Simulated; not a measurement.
**Ligand exchange: GaH2F + CH2I2 → GaH2I + CH2FI**

Species: GaH2F `[F][GaH2]`, singlet; CH2I2 `ICI`, singlet; GaH2I `[GaH2][I]`, singlet; CH2FI (fluoroiodomethane) `FCI`, singlet. The partners trade F for I: Ga–F and C–I bonds give way to Ga–I and C–F.

Shapes, held fixed at every level: PBE0-D4/def2-TZVP. Programs: an electronic-structure code. The zero-point and thermal change to 298 K, harmonic and unscaled (PBE0-D4/def2-TZVP), is +3.7 kJ/mol.

Q: Estimate ΔH(298 K) of this reaction.

A: The highest level, CCSD(T)/def2-TZVPP, gives ΔH(298 K) = +1.3 kJ/mol; the levels span -34.5 to +1.3. That is about zero within the method's error. They disagree on the sign: 1 of 7 are positive. The column of differences is taken from that level and isn't an error. No measured value is set beside it here. For atoms past krypton def2 sets carry core potentials with scalar relativity. Relativity is left out for Ga. Outer-core shells of Ga, I are correlated in most correlated rows, in sets that cover them unevenly. CCSD(T)/def2-TZVPP lies outside the range of all other levels here, so it shouldn't be taken on trust. Core time is wall time times threads, on shared x86 and Arm servers, and rough.

```json
{"level": "HF/def2-SVP", "kind": "Hartree–Fock", "ΔH(298 K) (kJ/mol)": "-34.5", "less CCSD(T)/def2-TZVPP": "-35.8", "core time (sum over the molecules)": "–"}
{"level": "PBE-D4/def2-TZVPP", "kind": "GGA", "ΔH(298 K) (kJ/mol)": "-9.1", "less CCSD(T)/def2-TZVPP": "-10.4", "core time (sum over the molecules)": "12 s"}
{"level": "BHLYP-D4/def2-TZVPP", "kind": "global hybrid", "ΔH(298 K) (kJ/mol)": "-12.7", "less CCSD(T)/def2-TZVPP": "-14.0", "core time (sum over the molecules)": "16 s"}
{"level": "wB97M-V/def2-TZVPP", "kind": "range-separated hybrid", "ΔH(298 K) (kJ/mol)": "-6.9", "less CCSD(T)/def2-TZVPP": "-8.2", "core time (sum over the molecules)": "42 s"}
{"level": "CCSD(T)/def2-SVP", "kind": "coupled cluster or CI", "ΔH(298 K) (kJ/mol)": "-11.0", "less CCSD(T)/def2-TZVPP": "-12.3", "core time (sum over the molecules)": "16 s"}
{"level": "CCSD/def2-TZVPP", "kind": "coupled cluster or CI", "ΔH(298 K) (kJ/mol)": "-2.0", "less CCSD(T)/def2-TZVPP": "-3.3", "core time (sum over the molecules)": "–"}
{"level": "CCSD(T)/def2-TZVPP", "kind": "coupled cluster or CI", "ΔH(298 K) (kJ/mol)": "+1.3", "less CCSD(T)/def2-TZVPP": "0.0", "core time (sum over the molecules)": "1.7 min"}
```

Wall times with 4 to 5 atoms in the input: PBE-D4/def2-TZVPP single point (4 runs), 0.75 to 2.4 s each; BHLYP-D4/def2-TZVPP single point (4 runs), 0.85 to 3.3 s each; CCSD(T)/def2-SVP single point (4 runs), 0.75 to 3.4 s each; wB97M-V/def2-TZVPP single point (4 runs), 2.6 to 9 s each; CCSD(T)/def2-TZVPP single point (4 runs), 6 to 28 s each; PBE0-D4/def2-TZVP vibrational analysis (4 runs), 12 to 44 s each. They ran on 2 threads (processor not recorded). Each time covers all that its run computed. The program was a development build.
